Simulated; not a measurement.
No65+, 37 electrons, occupied as [Kr] 4d1. All-electron calculation, scalar-relativistic Kohn-Sham, LDA (Slater exchange, VWN5 correlation), spin-polarised, spherical densities, finite nucleus; open shells are filled with parallel spins first (spin-orbit coupling, left out, can overturn this in heavy ions); Fermi nuclear charge, rms radius 5.9 fm (estimated from 0.836 A^(1/3) + 0.57 fm). Program: a radial shooting solver on a logarithmic mesh with Libxc functionals.

Normalised radial functions P(r) = r R(r), r in bohr:

r	3d up	4d down
0.001802	0.0008	0.0006
0.002582	0.0021	0.0015
0.003672	0.0052	0.0036
0.005221	0.0130	0.0089
0.007483	0.0325	0.0224
0.01064	0.0779	0.0536
0.01513	0.1809	0.1238
0.02151	0.3987	0.2706
0.03083	0.8260	0.5508
0.04384	1.5060	0.9678
0.06234	2.3506	1.3855
0.08936	2.9646	1.3645
0.1271	2.7529	0.3731
0.1807	1.6948	-1.3326
0.2569	0.5888	-2.2480
0.3682	0.0865	-1.4406
0.5236	0.0041	-0.3577
0.7444	0.0000	-0.0259

3d up: eigenvalue -8687.2 eV, 0 radial nodes, <r> = 0.119 bohr, 90 % of the charge inside 0.183 bohr. 4d down (empty): eigenvalue -4404.0 eV, 1 radial node at r = 0.138 bohr, <r> = 0.262 bohr, 90 % of the charge inside 0.381 bohr.

Run time: the calculation behind this took 0.17 s on one thread (processor not recorded).
